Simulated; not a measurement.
`C[SiH](F)Cl` + `[GeH3][CH]=[Se]` → `[CH3][GeH2][CH]=[Se]` + `F[SiH2]Cl`  (formal exchange of groups at a C–Si bond)

Calculated with an electronic-structure code (gas phase, PBE0-D4/def2-TZVP geometries, no zero-point term in ΔE). CCSD(T)/CBS is the MP2 limit (def2-TZVPP, def2-QZVPP) plus CCSD(T) − MP2 in def2-TZVPP, frozen cores. This one scheme is used for every species. DFT in def2-TZVPP. B3LYP here is the variant with VWN-RPA as its local correlation; programs differ in this. For Ge, Se outer-core shells are correlated without core-valence functions, which leaves a few kJ/mol of doubt a bond. Scalar relativity is left out up to krypton. Each species was taken in one conformer, which may not be the lowest.

```
             level  ΔE (kcal/mol)  difference from CCSD(T)/CBS
            PBE-D4            5.8                          1.2
         r2SCAN-D4            6.1                          1.5
           PBE0-D4            5.8                          1.2
          B3LYP-D4            5.5                          0.9
           ωB97X-V            5.5                          0.9
           ωB97M-V            5.8                          1.2
            B2PLYP            5.1                          0.5
               PBE            6.0                          1.4
            r2SCAN            6.2                          1.6
              PBE0            6.0                          1.4
             B3LYP            5.8                          1.2
     HF/def2-TZVPP            5.2                          0.6
    MP2/def2-TZVPP            3.8                         -0.8
SCS-MP2/def2-TZVPP            3.7                         -0.9
   CCSD/def2-TZVPP            4.3                         -0.3
CCSD(T)/def2-TZVPP            4.2                         -0.4
     HF/def2-QZVPP            5.3                          0.7
    MP2/def2-QZVPP            4.0                         -0.6
SCS-MP2/def2-QZVPP            4.1                         -0.5
      HF/CBS(def2)            5.4                          0.8
     MP2/CBS(def2)            4.2                         -0.4
    CCSD/CBS(def2)            4.7                          0.1
       CCSD(T)/CBS            4.6                            0
```

Largest T1 diagnostic among the species: 0.014.

In def2-TZVPP, CCSD(T) changes the Hartree–Fock value by −1.0 kcal/mol (the triples alone add −0.1 kcal/mol) and MP2 changes it by −1.4 kcal/mol.

CCSD(T)/CBS has its own doubt, a few kJ/mol and more with outer-core shells, so smaller differences from it don't rank the levels.

Wall times of runs on species here (5 to 10 atoms): PBE-D4/def2-TZVPP single point (4 runs), 1.9 to 3.4 s each on 2 to 4 threads; r2SCAN-D4/def2-TZVPP single point (4 runs), 3 to 6 s each on 2 to 4 threads; B97M-V/def2-TZVPP single point (3 runs), 6 to 11 s each on 2 threads; CCSD(T)/def2-QZVPP single point, 14 s on one NVIDIA H100 GPU, with 2 threads; MP2/def2-QZVPP single point (3 runs), 17 to 41 s each on 2 to 4 threads; PBE0-D4/def2-TZVP vibrational analysis (3 runs), 21 s to 2.3 min each on 2 threads. They ran on AMD EPYC 7R13 or Arm Neoverse V1 (where recorded). Some hosts and some GPUs were shared, and the program was a development build.
